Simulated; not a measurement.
`[CH3][Sn]([SH])([Cl])[Cl]` + `C=C(S)I` → `[SH][Sn]([SH])([Cl])[Cl]` + `C=C(C)I`  (formal exchange of groups at the Sn–C bond)

Computed with an electronic-structure code on PBE0-D4/def2-TZVP structures; ΔE is electronic, products minus reactants. CBS: MP2 limit from def2 TZ/QZ plus the TZ coupled-cluster correction, frozen cores. DFT in def2-TZVPP. B3LYP here is the variant with VWN-RPA as its local correlation; programs differ in this. Elements past krypton have def2 core potentials. For I, Sn outer-core shells are correlated without core-valence functions, which leaves a few kJ/mol of doubt a bond. One conformer a species, not always the lowest.

**Question.** Is it downhill or uphill in electronic energy at CCSD(T)/CBS, and by how much? (Estimate.)

**Answer.** The program gave: Downhill: ΔE = -78.8 kJ/mol.

**Question.** What do these levels give: r2SCAN-D4, ωB97X-V, ωB97M-V, PBE, r2SCAN, PBE0, B3LYP, HF/def2-TZVPP, CCSD/def2-TZVPP, CCSD(T)/def2-TZVPP, SCS-MP2/def2-QZVPP, CCSD/CBS(def2)? (An estimate is asked.)

**Answer.** Computed: r2SCAN-D4 -79.9, ωB97X-V -80.0, ωB97M-V -80.5, PBE -76.3, r2SCAN -79.9, PBE0 -80.7, B3LYP -80.5, HF/def2-TZVPP -93.4, CCSD/def2-TZVPP -79.9, CCSD(T)/def2-TZVPP -77.8, SCS-MP2/def2-QZVPP -77.4, CCSD/CBS(def2) -80.8 kJ/mol.

Largest T1 diagnostic among the species: 0.012.

In def2-TZVPP, CCSD(T) changes the Hartree–Fock value by +15.5 kJ/mol (the triples alone add +2.0 kJ/mol) and MP2 changes it by +17.7 kJ/mol. From PBE to PBE0 (25 % exact exchange), in def2-TZVPP and without D4, ΔE moves by −4.5 kJ/mol.

Wall-clock times of runs on species here (7 to 9 atoms): PBE0-D4/def2-TZVPP single point (4 runs), 1.9 to 3.7 s each; B97M-V/def2-TZVPP single point (3 runs), 3.7 to 11 s each; MP2/def2-QZVPP single point (4 runs), 9 to 22 s each; CCSD(T)/def2-TZVPP single point (4 runs), 94 s to 2.8 min each. They ran on 2 to 4 threads of various AMD EPYC and Arm Neoverse processors. The hosts were shared, and the program was a development build.
